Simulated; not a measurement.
Fr38+, 49 electrons, occupied as [Kr] 4d10 4f3. Method: scalar-relativistic Kohn-Sham, LB94 model potential, spin-polarised, spherical densities, finite nucleus; open shells are filled with parallel spins first (spin-orbit coupling, left out, can overturn this in heavy ions); Fermi nuclear charge, rms radius 5.6951 fm; computed with a radial shooting solver on a logarithmic mesh with Libxc functionals.

Radial electron density D(r) = 4 pi r^2 rho(r):

```
   r/bohr * D(r) (the largest magnitude, 168, reaches the edge; | marks zero)
0.0005785 | *
0.0007472 |   *
0.0009653 |    *
 0.001247 |      *
 0.001611 |         *
 0.002081 |             *
 0.002688 |                  *
 0.003472 |                       *
 0.004485 |                             *
 0.005793 |                                  *
 0.007483 |                                      *
 0.009666 |                                       *
  0.01249 |                                      *
  0.01613 |                                   *
  0.02083 |                                   *
  0.02691 |                                        *
  0.03477 |                                                 *
  0.04491 |                                                      *
  0.05801 |                                                  *
  0.07494 |                                           *
   0.0968 |                                             *
    0.125 |                                                  *
   0.1615 |                                         *
   0.2086 |                         *
   0.2695 |                        *
   0.3482 |                         *
   0.4497 |              *
   0.5809 |   *
   0.7504 *
   0.9694 *
    1.252 *
```

D(r) has 4 maxima, at r = 0.00951, 0.0460, 0.125, 0.316 bohr, and minima at 0.0188, 0.0812, 0.237 bohr, inside which lie 1.85, 10.96, 29.56 electrons.

Timing: the run behind this took 0.28 s of wall time on one thread (processor not recorded).
